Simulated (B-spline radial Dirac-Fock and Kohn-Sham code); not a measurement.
## X-ray scattering factor of S⁹⁺

System: sulfur as S⁹⁺ in the configuration [He] 2s2 2p3.

Input file task.json (cfg lists n, l and occupation; rrms is the nuclear radius in fm):

```json
{"items": [{
  "Z": 16,
  "q": 9,
  "cfg": [[1, 0, 2], [2, 0, 2], [2, 1, 3]],
  "A": 32,
  "rrms": 3.2611,
  "do": ["scatter"],
  "s": [0.0, 0.07, 0.08, 0.1, 0.13, 0.16, 0.2, 0.24, 0.3, 0.38, 0.47, 0.58, 0.72, 0.89, 1.11, 1.38, 1.71, 2.12, 2.63, 3.26, 4.05, 5.03, 6.24],
  "pz": [0, 0.1, 0.15, 0.21, 0.31, 0.44, 0.64, 0.93, 1.4, 2.0, 2.8, 4.1, 6.0, 8.7, 13.0, 18.0, 27.0, 39.0, 56.0, 81.0, 120.0],
  "hv_scatter": [2000, 8047.8, 17479.3, 20000, 30000, 100000, 200000, 500000]
}]}
```

Launch: `python xray_run.py task.json out`

Method: relativistic Hartree-Fock (Dirac-Fock) wave functions, averaged over the configuration. Computed with a radial finite-basis atomic code. f₀ is the Fourier transform of the spherical electron density, S the Waller-Hartree incoherent function, and s = sin θ/λ.

| s (Å⁻¹) | f₀ | S |
| --- | --- | --- |
| 0 | 7.000 | 0.000 |
| 0.07 | 6.963 | 0.050 |
| 0.08 | 6.951 | 0.066 |
| 0.1 | 6.924 | 0.102 |
| 0.13 | 6.872 | 0.172 |
| 0.16 | 6.808 | 0.257 |
| 0.2 | 6.703 | 0.396 |
| 0.24 | 6.579 | 0.559 |
| 0.3 | 6.358 | 0.842 |
| 0.38 | 6.013 | 1.275 |
| 0.47 | 5.574 | 1.802 |
| 0.58 | 5.002 | 2.453 |
| 0.72 | 4.277 | 3.215 |
| 0.89 | 3.485 | 3.969 |
| 1.11 | 2.684 | 4.652 |
| 1.38 | 2.044 | 5.161 |
| 1.71 | 1.621 | 5.534 |
| 2.12 | 1.360 | 5.857 |
| 2.63 | 1.159 | 6.179 |
| 3.26 | 0.945 | 6.483 |
| 4.05 | 0.705 | 6.726 |
| 5.03 | 0.476 | 6.880 |
| 6.24 | 0.292 | 6.956 |

f₀ starts at the number of electrons, 7, and has fallen to half at s ≈ 0.89 Å⁻¹. The sum of ⟨r²⟩ over the electrons is 1.040 bohr².
